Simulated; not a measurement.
Reaction (substitution at a C–Sn bond): `B[CH2][SnH2][CH3]` + `OC(F)=[Se]` → `BCOC(F)=[Se]` + `[CH3][SnH3]`

Isolated molecules relaxed with PBE0-D4/def2-TZVP; ΔE leaves out vibrations. CBS: MP2 limit from def2 TZ/QZ plus the TZ coupled-cluster correction, frozen cores. Elements past krypton have def2 core potentials. For Se, Sn outer-core shells are correlated without core-valence functions, which leaves a few kJ/mol of doubt a bond. Scalar relativity is left out up to krypton. One conformer a species, not always the lowest.

`B[CH2][SnH2][CH3]`:

Cartesian coordinates in Å:
```
B -1.135 1.230 -1.327
C 0.262 0.656 -1.362
Sn 0.351 0.333 0.825
C 0.397 -1.779 1.139
H -2.091 0.503 -1.349
H -1.311 2.407 -1.179
H 0.416 -0.351 -1.751
H 1.107 1.313 -1.567
H -0.986 1.026 1.635
H 1.782 1.097 1.363
H 1.269 -2.208 0.646
H 0.445 -2.001 2.205
H -0.506 -2.225 0.722
```

`OC(F)=[Se]`:

Z-matrix (Å, degrees):
```
C
O 1 1.311
Se 1 1.768 2 127.8
F 1 1.306 2 108.3 3 180.0
H 2 0.968 1 107.3 3 -0.0
```

`BCOC(F)=[Se]`:

Cartesian coordinates in Å:
```
B 1.615 -0.315 0.880
C 0.364 -0.382 -0.026
O -0.530 0.724 0.175
C -1.616 0.786 -0.536
F -2.266 1.871 -0.180
Se -2.229 -0.313 -1.783
H 2.405 -1.204 0.772
H 1.797 0.575 1.651
H 0.650 -0.421 -1.087
H -0.189 -1.319 0.133
```

`[CH3][SnH3]`:

Z-matrix (Å, degrees):
```
C
Sn 1 2.140
H 1 1.090 2 110.0
H 1 1.090 2 110.0 3 -120.0
H 1 1.090 2 110.0 3 120.0
H 2 1.709 1 110.1 3 -59.7
H 2 1.709 1 110.1 3 -179.7
H 2 1.709 1 110.1 3 60.3
```

| species | CCSD/def2-TZVPP energy (Eh) |
| --- | --- |
| `B[CH2][SnH2][CH3]` | -319.86574 |
| `OC(F)=[Se]` | -2613.57560 |
| `BCOC(F)=[Se]` | -2678.15106 |
| `[CH3][SnH3]` | -255.25447 |

Work out ΔE.

ΔE = (-2678.15106) + (-255.25447) − (-319.86574) − (-2613.57560) = 0.03581 Eh = +22.5 kcal/mol. CCSD(T)/CBS gives +24.6 kcal/mol.

Largest T1 diagnostic among the species: 0.016.

In def2-TZVPP, CCSD(T) changes the Hartree–Fock value by +6.5 kcal/mol (the triples alone add +0.8 kcal/mol) and MP2 changes it by +8.9 kcal/mol.

Wall-clock times of runs on species here (5 to 13 atoms): PBE0-D4/def2-TZVPP single point (4 runs), 0.95 to 5.5 s each on 2 to 4 threads; PBE0-D4/def2-TZVP vibrational analysis (2 runs), 30 to 70 s each on 2 threads; PBE0-D4/def2-TZVP relaxation (4 runs), 4.8 s to 2.1 min each on 2 to 4 threads; CCSD(T)/def2-TZVPP single point (4 runs), 12 s to 7.7 min each on 2 to 4 threads. The processor was Arm Neoverse V1 (where recorded). Some hosts were shared, and the program was a development build.
